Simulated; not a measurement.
Neutral indium, configuration [Kr] 4d9 5s2 5p1 6s1 (not the ground configuration). All-electron calculation, Dirac Kohn-Sham, BLYP, spin-unpolarised, spherical densities, finite nucleus; open shells fill j = l - 1/2 first; Fermi nuclear charge, rms radius 4.6156 fm. Program: a radial shooting solver on a logarithmic mesh with Libxc functionals.

Radial electron density D(r) = 4 pi r^2 rho(r):

r (bohr)  D(r) (e/bohr)
0.003668          12.76
0.005051          20.26
0.006956          30.58
0.009579          43.06
0.01319           55.28
0.01817           62.95
0.02482           62.64
0.03418           56.78
0.04707           56.13
0.06481           68.48
0.08926           80.15
0.1229            70.24
0.1679            55.25
0.2313            61.97
0.3185            60.77
0.4386            32.07
0.604             19.18
0.8318            21.56
1.145             13.98
1.565             5.830
2.155             2.489
2.968             1.055
4.087            0.3610
5.628            0.2112
7.751            0.1499
10.59           0.05228
14.58          0.006526
20.08         0.0002384

D(r) has 4 maxima, at r = 0.0210, 0.0922, 0.271, 0.799 bohr, and minima at 0.0414, 0.178, 0.594 bohr, inside which lie 2.05, 11.18, 29.01 electrons.

Cost: the calculation behind this took 0.12 s of wall time on one thread of Arm Neoverse V2. The host was shared with other jobs, which can slow a run.
